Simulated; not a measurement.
Reactions of C2H8Si (`C[SiH2]C`).

Program: an electronic-structure code. Geometries: PBE0-D4/def2-TZVP. ΔE: electronic, gas phase. CBS: MP2 limit from def2 TZ/QZ plus the TZ coupled-cluster correction, frozen cores. This one scheme is used for every species. DFT in def2-TZVPP. Open shells (•) are unrestricted, without spin–orbit coupling. def2 core potentials past Kr. For Br, Sn outer-core shells are correlated without core-valence functions, which leaves a few kJ/mol of doubt a bond. Scalar relativity is left out up to krypton. Each species was taken in one conformer, which may not be the lowest.

```csv
reaction,MP2/CBS(def2) (kJ/mol),ωB97M-V (kJ/mol),CCSD/CBS(def2) (kJ/mol),PBE-D4 (kJ/mol)
`C[SiH2]C` + `CC(=S)[NH][AlH2]` → `C[SiH](C)[NH][AlH2]` + `CC=S`,-50,-45,-53,-29
`C[SiH2]C` + `OB(O)O` → `C[SiH2]OB(O)O` + CH₄,-106,-103,-106,-93
`C[SiH2]C` + `CBNC` → `CBN(C)C` + `C[SiH3]`,70,70,70,67
`C[SiH2]C` + `FC[NH][SnH3]` → `C[SiH2]NCF` + `[CH3][SnH3]`,-38,-36,-37,-32
`C[SiH2]C` + `F[SiH2]S[SiH3]` → `C[SiH2]S[SiH2]F` + `C[SiH3]`,-9,-9,-8,-10
`C[SiH2]C` + `CCS` → `CCS[SiH2]C` + CH₄,-72,-64,-64,-69
`C[SiH2]C` + `CN(C)[Si](O)(O)Br` → `CN(C)[SiH](C)C` + `O[SiH](O)Br`,27,29,28,29
`C[SiH2]C` + `[NH2][ZnH]` → `C[SiH2][Zn][NH2]` + CH₄,-27,-24,-28,-36
`C[SiH2]C` + `F[C](F)F`• → `C[SiH]C`• + `FC(F)F`,-70,-60,-64,-63
`C[SiH2]C` + `BO[SiH3]` → `BO[SiH](C)C` + SiH₄,-16,-19,-16,-19
```

Task: Give the CCSD(T)/CBS values in the same order. (An estimate is asked.)

Result: Computed: -51, -105, 68, -36, -9, -67, 28, -29, -65, -17 kJ/mol.

Largest T1 diagnostic: 0.017, for `CC(=S)[NH][AlH2]`.

Wall times of runs on species here (4 to 19 atoms): PBE-D4/def2-TZVPP single point (28 runs), 0.3 to 8 s each on 2 to 4 threads, plus one NVIDIA H100 GPU for 4 of the runs; PBE0-D4/def2-TZVP vibrational analysis (19 runs), 1.7 s to 8.5 min each on 2 to 4 threads, plus one NVIDIA H100 GPU for 2 of the runs. They ran on various AMD EPYC, Arm Neoverse and Intel Xeon processors (where recorded). Some hosts and some GPUs were shared with other jobs. The program was a development build.
